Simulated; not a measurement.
Reactions of C$_{3}$H$_{8}$SSi (`C=CSC[SiH3]`).

Program: an electronic-structure code. Geometries: PBE0-D4/def2-TZVP. ΔE: electronic, gas phase. CCSD(T)/CBS is the MP2 limit (def2-TZVPP, def2-QZVPP) plus CCSD(T) − MP2 in def2-TZVPP, frozen cores. This one scheme is used for every species, atoms too. No spin–orbit coupling; open shells (•) take unrestricted orbitals. Spin–orbit coupling would lower the free atoms: a little for C, S, Si. Each species was taken in one conformer, which may not be the lowest.

Q: Order these by ΔE at CCSD(T)/CBS, lowest first. (An estimate is asked.)
A. `C=CSC[SiH3]` + H₂ → `C=CSC` + SiH₄
B. `C=CSC[SiH3]` + `C=C` → `C=CCSC=C` + SiH₄
C. `C=CSC[SiH3]` → `C[SiH2]CC=S`
D. `C=CSC[SiH3]` + `O[CH2][AlH][Cl]` → `[SiH3]O[CH2][AlH][Cl]` + `C=CSC`
E. `C=CSC[SiH3]` + `[OH][AlH][OH]` → `C=C[O][AlH][OH]` + `[SiH3]CS`
F. `C=CSC[SiH3]` + `[OH][Al]([F])[SH]` → `[F][Al]([SH])[O][SiH3]` + `C=CSC`
G. `C=CSC[SiH3]` → 3 C• + 8 H• + S• + Si•

A: F (-115.0 kJ/mol), D (-102.4 kJ/mol), C (-65.3 kJ/mol), A (-25.6 kJ/mol), B (+16.0 kJ/mol), E (+32.9 kJ/mol), G (+4709.6 kJ/mol).

Largest T1 diagnostic: 0.015, for `C[SiH2]CC=S`.

Wall-clock times of runs on species here: PBE0-D4/def2-TZVP vibrational analysis (10 runs), 0.15 s to 3.1 min each. They ran on 2 to 4 threads of various AMD EPYC, Arm Neoverse and Intel Xeon processors (where recorded). Some shared hosts; development build.
